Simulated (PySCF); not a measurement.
Where does 1,2,4-trifluorobenzene take a proton?

Parent: 1,2,4-trifluorobenzene, `Fc1ccc(F)c(F)c1` (C6H3F3). Coordinates in Å; atoms count from 1 in this order:
```
F    -2.2078    1.5685    0.2083
C    -1.1351    0.7900    0.1044
C    -1.2949   -0.5882    0.0419
C    -0.1619   -1.3934   -0.0673
C     1.1005   -0.8208   -0.1120
F     2.1877   -1.5745   -0.2165
C     1.2385    0.5673   -0.0467
F     2.4520    1.0956   -0.0887
C     0.1224    1.3844    0.0612
H    -2.2970   -1.0170    0.0788
H    -0.2429   -2.4807   -0.1190
H     0.2356    2.4679    0.1103
```

Energies: ωB97X-D3(BJ)/def2-TZVP (PySCF, density fitting, integration grid level 2) on PBE0-D3(BJ)/def2-SVP structures. ωB97X-D3(BJ) is ωB97X-V with D3(BJ) in place of VV10. Zero-point and thermal terms (298.15 K, 1 bar) come from unscaled PBE0-D3(BJ)/def2-SVP harmonic frequencies, with soft modes damped to free rotors in the entropy.

```
                site                   product  PA / kJ/mol  GB / kJ/mol  gas share  above best in DMF / kJ/mol
C3 (aromatic carbon)       FC1=CCC(=[F+])C=C1F          750          720     99.9 %                         0.0
C9 (aromatic carbon)     FC1=C(F)CC(=[F+])C=C1          733          703      0.1 %                        13.4
C5 (aromatic carbon)  FC1=CC(=[F+])C=C[C@@H]1F          712          682    < 0.1 %                        36.7
C4 (aromatic carbon)     FC1=CCC(=[F+])C(F)=C1          708          679    < 0.1 %                        35.4
C2 (aromatic carbon)   FC1=C[C@H](F)C=CC1=[F+]          677          647    < 0.1 %                        67.6
```

PA is −ΔH and GB is −ΔG of B + H⁺ → BH⁺ in the gas phase. Shares are Boltzmann weights among the listed products; an error of 10 kJ/mol changes a ratio about 56-fold. Sites whose products fell apart, merged with another or lost in a GFN2-xTB screen aren't listed. Values in solvent are IEF-PCM free energies relative to the most favourable product.

Of the listed sites C3 (aromatic carbon) is favoured in the gas phase, 17 kJ/mol ahead of C9 in free energy.

In DMF the product from C3 is solvated 227 kJ/mol more strongly than the parent (electrostatics only).

Measured values (NIST Chemistry WebBook, evaluated or the median of agreeing entries): proton affinity (−ΔH) 730 kJ/mol (computed 750, difference 21); gas-phase basicity (−ΔG) 699 kJ/mol (computed 720, difference 21). These are compared with the most favourable site that keeps the skeleton.

Caveats: the order of C5 and C4 is undecided: the gaps lie inside the method's error (some 10 kJ/mol, one structure a species).

Differences come from unrounded values, so a last digit can differ from that of the printed terms.

A run of the PySCF calculation behind this (12 atoms in its input) took 64 min on one thread of Arm Neoverse V1, with a peak memory of 1.6 GiB. The host was shared with other jobs.
